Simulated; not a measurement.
All-electron atom: Lr+ in [Rn] 5f14 7p2 (not the ground configuration).

Method: scalar-relativistic Kohn-Sham, PBE, spin-polarised, spherical densities, point nucleus; open shells are filled with parallel spins first (spin-orbit coupling, left out, can overturn this in heavy ions); computed with a radial shooting solver on a logarithmic mesh with Libxc functionals.

Energy parts (hartree):
total: -37548.6713
kinetic: 47050.7112
electron-nucleus: -97694.9437
Hartree: 13678.0272
exchange-correlation: -582.4661

Orbitals (lengths in bohr, moments of r in powers of bohr; r(90%) holds 90 % of the orbital's charge):
orbital  occ.  eigenvalue (hartree)  r(90%)
1s up       1             -5672.724  0.0214
1s down     1             -5672.723  0.0214
2s up       1             -1110.257  0.0751
2s down     1             -1110.257  0.0751
2p up       3             -876.0434  0.0761
2p down     3             -876.0431  0.0761
3s up       1             -290.2796   0.182
3s down     1             -290.2795   0.182
3p up       3             -226.9799   0.196
3p down     3             -226.9797   0.196
3d up       5             -182.2136   0.186
3d down     5             -182.2134   0.186
4s up       1             -78.92271   0.379
4s down     1             -78.92242   0.379
4p up       3             -58.39399   0.420
4p down     3             -58.39368   0.420
4d up       5             -41.32977   0.444
4d down     5             -41.32944   0.444
4f up       7             -24.41025   0.443
4f down     7             -24.40995   0.443
5s up       1             -18.79135   0.752
5s down     1             -18.79078   0.752
5p up       3             -12.16199   0.866
5p down     3             -12.16153   0.866
5d up       5              -6.23525    1.02
5d down     5              -6.23459    1.02
6s up       1              -3.04400    1.66
6s down     1              -3.04096    1.66
6p up       3              -1.52047    2.16
6p down     3              -1.51600    2.16
5f up       7              -0.86000    1.56
5f down     7              -0.85800    1.56
7p up       2              -0.29714    5.98

The highest occupied level is 7p up at -8.086 eV. Summed over all electrons, <r^2> = 86.01 bohr^2, which gives a Langevin (diamagnetic) susceptibility term of -68.1 x 10^-6 cm^3/mol.

Timing: the run behind this took 1.1 s (wall time) on one thread (processor not recorded).
